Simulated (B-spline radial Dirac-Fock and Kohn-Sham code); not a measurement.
# Successive ionisation energies of lawrencium: Dirac-Fock against NIST

The computed values come from a radial atomic solver: ΔSCF Dirac-Fock with Breit, self-energy and vacuum polarisation, finite nucleus, configuration average. Each value is the difference of the configuration-average energies of two neighbouring ions in their tabulated ground configurations. Correlation energy is missing from these numbers. NIST's values refer to the lowest levels; many for high charge states are themselves semi-empirical or theoretical. Where a p, d or f shell is open in either ion the computed value averages over both j values and all terms, while the table refers to the lowest levels; that difference holds spin-orbit splitting (largest in heavy or highly charged ions), term energies where several electrons share open shells, and correlation, and it can reach 10 % or more.

```csv
ion,configuration,computed (eV),NIST (eV),kind,NIST − computed (eV)
Lr¹⁵⁺,[Xe] 4f14 5d10 5f8 6s2,292.5,322 ± 12,theoretical,+29.55
Lr¹⁶⁺,[Xe] 4f14 5d10 5f7 6s2,319.5,344 ± 17,theoretical,+24.52
Lr¹⁷⁺,[Xe] 4f14 5d10 5f6 6s2,347.1,374 ± 19,theoretical,+26.86
Lr¹⁸⁺,[Xe] 4f14 5d10 5f5 6s2,375.4,403 ± 20,theoretical,+27.58
Lr¹⁹⁺,[Xe] 4f14 5d10 5f4 6s2,404.3,431 ± 21,theoretical,+26.69
Lr²⁰⁺,[Xe] 4f14 5d10 5f3 6s2,433.8,459 ± 24,theoretical,+25.21
Lr²¹⁺,[Xe] 4f14 5d10 5f2 6s2,463.9,487 ± 25,theoretical,+23.14
Lr²²⁺,[Xe] 4f14 5d10 5f1 6s2,503.4,510 ± 30,theoretical,+6.63
Lr²³⁺,[Xe] 4f14 5d10 5f1 6s1,528.2,540 ± 30,theoretical,+11.83
Lr²⁴⁺,[Xe] 4f14 5d10 5f1,548.3,560 ± 30,theoretical,+11.70
Lr²⁵⁺,[Xe] 4f14 5d10,754.0,745 ± 4,theoretical,-9.01
Lr²⁶⁺,[Xe] 4f14 5d9,789.0,779 ± 4,theoretical,-10.03
Lr²⁷⁺,[Xe] 4f14 5d8,824.5,814 ± 4,theoretical,-10.45
Lr²⁸⁺,[Xe] 4f14 5d7,860.3,852 ± 4,theoretical,-8.27
Lr²⁹⁺,[Xe] 4f14 5d6,896.5,888 ± 4,theoretical,-8.48
Lr³⁰⁺,[Xe] 4f14 5d5,933.1,922 ± 4,theoretical,-11.08
Lr³¹⁺,[Xe] 4f14 5d4,970.1,985 ± 4,theoretical,+14.93
Lr³²⁺,[Xe] 4f14 5d3,1007.4,1020 ± 4,theoretical,+12.56
Lr³³⁺,[Xe] 4f14 5d2,1045.2,1061 ± 5,theoretical,+15.81
```

Q: Where in this range is the largest relative jump, and why?

A: From Lr²⁴⁺ (548.3 eV) to Lr²⁵⁺ (754.0 eV), a factor of 1.38. The configuration goes from [Xe] 4f14 5d10 5f1 to [Xe] 4f14 5d10, so the next electron comes out of a deeper subshell.
